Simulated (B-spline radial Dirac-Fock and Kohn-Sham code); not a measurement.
## Binding energies of Pu⁴³⁺

System: the Pu⁴³⁺ ion, 1s2 2s2 2p6 3s2 3p6 3d10 4s2 4p6 4d10 4f5; nuclear rms radius 5.8948 fm (A = 244).

Method: ΔSCF Dirac-Fock with Breit, self-energy and vacuum polarisation, finite nucleus, configuration average. Computed with a radial finite-basis atomic code. No correlation. Energies are counted from the vacuum level.

All terms are in eV, carry their sign (relaxation lowers the binding energy) and add up to the binding energy; ⟨r⟩ is the mean radius of the orbital in the initial state.

```tsv
subshell	−ε (Koopmans)	relaxation	Breit	self-energy	vacuum polarisation	binding energy	⟨r⟩ (bohr)
K (1s)	124504.0	-79.96	-517.75	-372.77	96.00	123629.5	0.013
L1 (2s)	25102.4	-38.00	-65.96	-61.89	15.41	24952.0	0.055
L2 (2p1/2)	24263.3	-43.82	-108.62	-6.13	1.96	24106.7	0.044
L3 (2p3/2)	19996.3	-37.51	-57.59	-5.78	-0.44	19895.0	0.055
M1 (3s)	7784.0	-13.80	-13.96	-14.73	3.66	7745.1	0.142
M2 (3p1/2)	7405.1	-15.15	-22.91	-1.88	0.52	7365.6	0.133
M3 (3p3/2)	6395.4	-12.57	-11.68	-1.61	-0.13	6369.5	0.151
M4 (3d3/2)	5806.0	-15.48	-10.29	0.85	-0.15	5780.9	0.130
M5 (3d5/2)	5605.0	-14.58	-7.04	0.35	-0.14	5583.6	0.136
N1 (4s)	3222.0	-2.66	-4.09	-4.38	1.09	3212.0	0.297
N2 (4p1/2)	3048.2	-2.84	-6.54	-0.54	0.16	3038.4	0.294
N3 (4p3/2)	2748.0	-2.19	-3.20	-0.48	-0.04	2742.1	0.323
N4 (4d3/2)	2472.4	-2.49	-2.64	0.23	-0.04	2467.5	0.314
N5 (4d5/2)	2414.4	-2.26	-1.72	0.09	-0.04	2410.4	0.322
N6,7 (4f)	2080.5	-2.80	-0.48	0.18	-0.03	2077.4	0.299
```

For the deepest level, K (1s), the Breit terms make up -0.419 % of the binding energy, QED -0.224 % and orbital relaxation -0.065 %.

Spin-orbit splittings: 2p 4211.7 eV, 3p 996.2 eV, 3d 197.4 eV, 4p 296.3 eV, 4d 57.03 eV.

Going to the tabulated ground configuration of the next ion removes an electron from N6,7 (4f), computed at 2077.4 eV. NIST lists 2070 ± 100 eV as the ionisation energy of this species (theoretical), -7.40 eV from the computed value, within the stated uncertainty.
